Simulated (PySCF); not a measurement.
Positional isomers: thiophene fluoro+boryl. Isolated molecules, 0 K electronic values unless said otherwise. One relaxed conformer stands for each flexible species; it need not be the lowest. Strings in code marks are SMILES.

The S1–T1 gap (TDA) from two functionals at the same geometries (B3LYP-D3(BJ)/def2-SVP), both in PySCF: PBE-D3(BJ)/def2-TZVP and B3LYP-D3(BJ)/def2-TZVP. B3LYP has the VWN-RPA correlation part, as in Gaussian. Excitations are Tamm–Dancoff values on a coarser integration grid. The basis has no diffuse functions, so Rydberg states are missing or too high.

```tsv
species	PBE-D3(BJ)/def2-TZVP (eV)
`Bc1ccc(F)s1`	1.62
`Bc1ccsc1F`	0.92
`Bc1cscc1F`	0.71
`Bc1sccc1F`	1.22
```

Q: What does B3LYP-D3(BJ)/def2-TZVP give for each?

A: 
- `Bc1ccc(F)s1`: 1.82
- `Bc1ccsc1F`: 1.17
- `Bc1cscc1F`: 0.94
- `Bc1sccc1F`: 1.51
Over these rows, drawn at random from the members with no instability flagged (it was tested for open shells, ions and some series alone), PBE minus B3LYP-D3(BJ): mean -0.24 eV, from -0.29 eV to -0.20 eV.
